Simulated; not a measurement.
Gas-phase electronic energies from the program, PBE0-D4/def2-TZVP geometries. CBS: MP2 limit from def2 TZ/QZ plus the TZ coupled-cluster correction, frozen cores. Double bonds are as drawn, so ΔE can hold a change between cis and trans. DFT in def2-TZVPP. B3LYP here is the variant with VWN-RPA as its local correlation; programs differ in this. Each species was taken in one conformer, which may not be the lowest.

Consider the formal exchange of groups at a B–C bond: `B/C=C(/N)F` + `C[CH2][Al]([CH3])[OH]` → `[BH2][Al]([CH3])[CH2]C` + `N/C(F)=C\O`.

`B/C=C(/N)F`:

Cartesian coordinates in Å:
```
B -0.084 -0.433 -1.862
C -0.250 -0.538 -0.376
C 0.154 0.421 0.494
N 0.030 0.433 1.830
F 0.741 1.535 0.080
H 0.426 0.530 -2.358
H -0.463 -1.321 -2.571
H -0.712 -1.402 0.096
H -0.319 -0.380 2.302
H 0.476 1.156 2.365
```

`C[CH2][Al]([CH3])[OH]`:

```xyz
14

C    -0.699    1.121   -1.436
C    -1.212   -0.010   -0.544
Al    0.084   -0.707    0.756
C     1.915   -0.066    0.914
O    -0.373   -1.950    1.831
H    -0.387    1.990   -0.849
H     0.170    0.812   -2.023
H    -1.458    1.468   -2.144
H    -1.560   -0.848   -1.162
H    -2.106    0.317    0.003
H     2.471   -0.221   -0.017
H     2.455   -0.575    1.715
H     1.946    1.009    1.115
H    -1.245   -2.339    1.842
```

`[BH2][Al]([CH3])[CH2]C`:

```xyz
15

B     1.077   -0.169    2.048
Al   -0.132   -0.578    0.347
C    -1.216   -2.215    0.261
C    -0.205    0.689   -1.161
C     0.607    1.976   -1.035
H     2.226   -0.510    2.139
H     0.679    0.426    3.014
H    -1.574   -2.427   -0.750
H    -0.674   -3.094    0.621
H    -2.100   -2.114    0.903
H     0.098    0.135   -2.060
H    -1.265    0.923   -1.336
H     1.673    1.769   -0.904
H     0.512    2.620   -1.916
H     0.293    2.569   -0.171
```

`N/C(F)=C\O`:

```xyz
9

N     0.855    0.545   -0.707
C    -0.142    0.509    0.262
F    -0.467    1.680    0.866
C    -0.769   -0.608    0.607
O    -0.501   -1.809    0.052
H     1.752    0.843   -0.342
H     0.614    1.124   -1.502
H    -1.543   -0.627    1.362
H     0.200   -1.655   -0.598
```

```csv
level,ΔE (kJ/mol),difference from CCSD(T)/CBS
B3LYP-D4,326.6,6.2
ωB97X-V,314.9,-5.5
ωB97M-V,325.8,5.4
B3LYP,325.7,5.3
MP2/def2-TZVPP,341.0,20.6
CCSD/def2-TZVPP,316.9,-3.5
CCSD(T)/def2-TZVPP,317.3,-3.1
HF/def2-QZVPP,328.0,7.6
SCS-MP2/def2-QZVPP,332.4,12.0
HF/CBS(def2),328.2,7.8
CCSD(T)/CBS,320.4,0
```

Largest T1 diagnostic among the species: 0.013.

From PBE to PBE0 (25 % exact exchange), in def2-TZVPP and without D4, ΔE moves by +4.1 kJ/mol.

CCSD(T)/CBS has its own doubt, a few kJ/mol and more with outer-core shells, so smaller differences from it don't rank the levels.

Wall times of runs on species here (9 to 15 atoms): PBE0-D4/def2-TZVPP single point (4 runs), 2.9 to 6.5 s each; wB97X-V/def2-TZVPP single point (4 runs), 7.5 to 13 s each; B97M-V/def2-TZVPP single point (3 runs), 4.7 to 14 s each; MP2/def2-QZVPP single point (4 runs), 25 to 40 s each; PBE0-D4/def2-TZVP relaxation (4 runs), 31 s to 1.8 min each; CCSD(T)/def2-TZVPP single point (4 runs), 2.1 to 16 min each. They ran on 2 to 4 threads of Arm Neoverse V1 or Intel Xeon Platinum 8259CL (where recorded). Some hosts were shared, so the times are rough. The program was a development build.
